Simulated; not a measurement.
Values are calculated unless marked as measured or tabulated.
All-electron atom: La4+ in [Kr] 4d9 5s2 5p5 6s1 (not the ground configuration).

Level of theory: Dirac Kohn-Sham, PBE, spin-unpolarised, spherical densities, finite nucleus; open shells fill j = l - 1/2 first; Fermi nuclear charge, rms radius 4.855 fm (a radial shooting solver on a logarithmic mesh with Libxc functionals).

Energy parts (hartree):
| part | energy |
|---|---|
| total | -8489.6763 |
| kinetic | 9085.7104 |
| electron-nucleus | -20553.9922 |
| Hartree | 3180.4335 |
| exchange-correlation | -201.8280 |

Orbitals (lengths in bohr, moments of r in powers of bohr; <r^-3> diverges for s and p1/2; r(max) is where P^2 peaks):
[
 {"orbital": "1s1/2", "occ.": "2", "eigenvalue (hartree)": "-1424.859", "<r^2>": "0.0008538", "<1/r>": "62.01", "r(max)": "0.01608", "<r^-3>": "-", "small-component weight": "4.44e-02"},
 {"orbital": "2s1/2", "occ.": "2", "eigenvalue (hartree)": "-228.5138", "<r^2>": "0.01356", "<1/r>": "14.59", "r(max)": "0.09109", "<r^-3>": "-", "small-component weight": "9.62e-03"},
 {"orbital": "2p1/2", "occ.": "2", "eigenvalue (hartree)": "-215.6399", "<r^2>": "0.009960", "<1/r>": "14.57", "r(max)": "0.06950", "<r^-3>": "-", "small-component weight": "9.65e-03"},
 {"orbital": "2p3/2", "occ.": "4", "eigenvalue (hartree)": "-200.4582", "<r^2>": "0.01123", "<1/r>": "13.25", "r(max)": "0.07466", "<r^-3>": "6682", "small-component weight": "9.09e-03"},
 {"orbital": "3s1/2", "occ.": "2", "eigenvalue (hartree)": "-50.48970", "<r^2>": "0.09277", "<1/r>": "5.256", "r(max)": "0.2605", "<r^-3>": "-", "small-component weight": "2.93e-03"},
 {"orbital": "3p1/2", "occ.": "2", "eigenvalue (hartree)": "-45.06280", "<r^2>": "0.08761", "<1/r>": "5.168", "r(max)": "0.2472", "<r^-3>": "-", "small-component weight": "2.87e-03"},
 {"orbital": "3p3/2", "occ.": "4", "eigenvalue (hartree)": "-42.10096", "<r^2>": "0.09522", "<1/r>": "4.840", "r(max)": "0.2584", "<r^-3>": "1337", "small-component weight": "2.72e-03"},
 {"orbital": "3d3/2", "occ.": "4", "eigenvalue (hartree)": "-32.59922", "<r^2>": "0.07833", "<1/r>": "4.703", "r(max)": "0.2082", "<r^-3>": "218.3", "small-component weight": "2.60e-03"},
 {"orbital": "3d5/2", "occ.": "6", "eigenvalue (hartree)": "-31.96519", "<r^2>": "0.08050", "<1/r>": "4.619", "r(max)": "0.2113", "<r^-3>": "199.2", "small-component weight": "2.55e-03"},
 {"orbital": "4s1/2", "occ.": "2", "eigenvalue (hartree)": "-11.72512", "<r^2>": "0.4771", "<1/r>": "2.185", "r(max)": "0.6070", "<r^-3>": "-", "small-component weight": "9.08e-04"},
 {"orbital": "4p1/2", "occ.": "2", "eigenvalue (hartree)": "-9.71779", "<r^2>": "0.5093", "<1/r>": "2.084", "r(max)": "0.6170", "<r^-3>": "-", "small-component weight": "8.45e-04"},
 {"orbital": "4p3/2", "occ.": "4", "eigenvalue (hartree)": "-9.07645", "<r^2>": "0.5494", "<1/r>": "1.978", "r(max)": "0.6406", "<r^-3>": "290.9", "small-component weight": "7.96e-04"},
 {"orbital": "4d3/2", "occ.": "4", "eigenvalue (hartree)": "-5.77500", "<r^2>": "0.6487", "<1/r>": "1.770", "r(max)": "0.6621", "<r^-3>": "39.78", "small-component weight": "6.61e-04"},
 {"orbital": "4d5/2", "occ.": "5", "eigenvalue (hartree)": "-5.66154", "<r^2>": "0.6641", "<1/r>": "1.744", "r(max)": "0.6698", "<r^-3>": "36.04", "small-component weight": "6.48e-04"},
 {"orbital": "5s1/2", "occ.": "2", "eigenvalue (hartree)": "-3.00224", "<r^2>": "2.413", "<1/r>": "0.9100", "r(max)": "1.364", "<r^-3>": "-", "small-component weight": "2.32e-04"},
 {"orbital": "5p1/2", "occ.": "2", "eigenvalue (hartree)": "-2.40201", "<r^2>": "2.876", "<1/r>": "0.8274", "r(max)": "1.467", "<r^-3>": "-", "small-component weight": "1.97e-04"},
 {"orbital": "5p3/2", "occ.": "3", "eigenvalue (hartree)": "-2.28545", "<r^2>": "3.089", "<1/r>": "0.7925", "r(max)": "1.522", "<r^-3>": "52.98", "small-component weight": "1.85e-04"},
 {"orbital": "6s1/2", "occ.": "1", "eigenvalue (hartree)": "-1.14461", "<r^2>": "10.45", "<1/r>": "0.4255", "r(max)": "2.934", "<r^-3>": "-", "small-component weight": "6.86e-05"}
]

The highest occupied level is 6s1/2 at -31.146 eV. The electron density at the nucleus is 3.518e+05 e/bohr^3.

The calculation behind this needed 0.14 s of wall time on one thread (processor not recorded).
